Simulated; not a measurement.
All-electron atom: the nobelium ion No15+ in [Hg] 5f7 (the NIST ground configuration).

Calculated with a radial shooting solver on a logarithmic mesh with Libxc functionals: Dirac Kohn-Sham, BLYP, spin-unpolarised, spherical densities, finite nucleus; open shells fill j = l - 1/2 first; Fermi nuclear charge, rms radius 5.9 fm (estimated from 0.836 A^(1/3) + 0.57 fm).

Energy parts (hartree):
total: -36692.8303
kinetic: 47945.8127
electron-nucleus: -96582.0792
Hartree: 12516.3589
exchange-correlation: -572.9226

Orbitals (lengths in bohr, moments of r in powers of bohr):
| orbital | occ. | eigenvalue (hartree) | <r^4> | <r> |
|---|---|---|---|---|
| 1s1/2 | 2 | -5504.268 | 1.108e-07 | 0.01162 |
| 2s1/2 | 2 | -1079.592 | 0.00001418 | 0.04784 |
| 2p1/2 | 2 | -1047.080 | 7.778e-06 | 0.03804 |
| 2p3/2 | 4 | -808.6668 | 0.00001798 | 0.04974 |
| 3s1/2 | 2 | -289.1522 | 0.0005039 | 0.1253 |
| 3p1/2 | 2 | -273.8246 | 0.0004169 | 0.1168 |
| 3p3/2 | 4 | -217.4239 | 0.0007643 | 0.1377 |
| 3d3/2 | 4 | -193.3178 | 0.0004704 | 0.1180 |
| 3d5/2 | 6 | -182.6557 | 0.0005546 | 0.1240 |
| 4s1/2 | 2 | -85.69013 | 0.009717 | 0.2699 |
| 4p1/2 | 2 | -78.47387 | 0.009596 | 0.2664 |
| 4p3/2 | 4 | -62.99975 | 0.01634 | 0.3057 |
| 4d3/2 | 4 | -51.63058 | 0.01613 | 0.2988 |
| 4d5/2 | 6 | -48.91377 | 0.01851 | 0.3099 |
| 4f5/2 | 6 | -33.94347 | 0.01666 | 0.2914 |
| 4f7/2 | 8 | -33.17806 | 0.01777 | 0.2966 |
| 5s1/2 | 2 | -27.92332 | 0.1503 | 0.5426 |
| 5p1/2 | 2 | -24.87387 | 0.1696 | 0.5561 |
| 5p3/2 | 4 | -20.69119 | 0.2826 | 0.6331 |
| 5d3/2 | 4 | -16.16698 | 0.3891 | 0.6776 |
| 5d5/2 | 6 | -15.52233 | 0.4433 | 0.7007 |
| 6s1/2 | 2 | -11.68562 | 2.048 | 1.055 |
| 5f5/2 | 6 | -10.24505 | 0.8957 | 0.8160 |
| 5f7/2 | 1 | -10.11308 | 0.9466 | 0.8281 |

The highest occupied level is 5f7/2 at -275.19 eV. The density falls to 0.001 e/bohr^3 at r = 2.13 bohr. For comparison, the ionisation energy in NIST's Atomic Spectra Database is 312 eV (theoretical). In exact Kohn-Sham theory the highest level is minus the ionisation energy, but local and semilocal functionals leave it too shallow, through self-interaction and a potential that decays too fast; potentials with the right tail come closer. The electron density at the nucleus is 1.45e+07 e/bohr^3. Summed over all electrons, <r^2> = 19.95 bohr^2, which gives a Langevin (diamagnetic) susceptibility term of -15.8 x 10^-6 cm^3/mol.

Beside tabulated values, note that spin-unpolarised runs miss the spin-polarisation part of the exchange energy of open shells.

The calculation behind this needed 0.18 s of wall time on one thread (processor not recorded).
